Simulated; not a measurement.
C12H8ClI (relaxed from a model of dibenziodolium chloride, whose bonding it doesn't keep) was relaxed with r2SCAN-D4 (def2-SVP) in these states: charge -1 doublet, neutral singlet. The geometries follow in no particular order.

In the def2 sets I takes a core potential; there is no spin–orbit coupling.

A:

Cartesian coordinates in Å:
```
Cl -1.638 2.049 -0.933
C -0.058 2.260 2.745
C 0.688 1.082 2.828
C 0.712 0.198 1.748
C -0.009 0.465 0.574
C -0.744 1.662 0.511
C -0.776 2.556 1.585
I -2.653 -1.562 0.460
C -0.972 -1.428 -0.823
C -0.892 -2.310 -1.905
C 0.214 -2.257 -2.757
C 1.234 -1.331 -2.524
C 1.143 -0.458 -1.440
C 0.039 -0.484 -0.570
H -0.084 2.959 3.587
H 1.252 0.849 3.736
H 1.287 -0.731 1.807
H -1.360 3.474 1.498
H -1.690 -3.035 -2.080
H 0.272 -2.946 -3.605
H 2.102 -1.287 -3.188
H 1.933 0.275 -1.253
```

B:

```xyz
22

Cl   -1.3291   -1.0284    2.5139
C     0.5608    2.4970    2.4933
C     1.0722    2.5852    1.1951
C     0.8117    1.5752    0.2719
C     0.0297    0.4452    0.5930
C    -0.4468    0.3756    1.9183
C    -0.1941    1.3818    2.8579
I     3.5455    0.1532   -1.8501
C     0.8054   -0.9152   -1.3664
C     0.5916   -1.8418   -2.3806
C    -0.6717   -2.4285   -2.5358
C    -1.7160   -2.0677   -1.6739
C    -1.4907   -1.1474   -0.6489
C    -0.2131   -0.5673   -0.4682
H     0.7590    3.2821    3.2301
H     1.6904    3.4378    0.8977
H     1.2408    1.6170   -0.7341
H    -0.5813    1.2663    3.8734
H     1.4142   -2.0990   -3.0584
H    -0.8482   -3.1596   -3.3348
H    -2.7138   -2.5013   -1.8028
H    -2.3165   -0.8602    0.0095
```

Q: Judge from the bond lengths which geometry belongs to which state (an estimate).

A: A is the neutral singlet (I8–C9 2.119 Å, Cl1–C6 1.742 Å, C13–C14 1.406 Å); B is the charge -1 doublet (I8–C9 2.981 Å, Cl1–C6 1.762 Å, C13–C14 1.415 Å).

The charge -1 doublet has come apart into loosely held pieces.

Run times: of two timed runs behind this (r2SCAN-D4/def2-SVP relaxation; inputs of 22 atoms), the shorter took 5 min of wall time and the longer 6.9 min, on 4 threads of Arm Neoverse V1. Launch command: `dft run in.yaml --threads 4 --pin off --events-out ev --progress --plain --max-ram 9574MiB`. The hosts were shared, and the program was a development build.
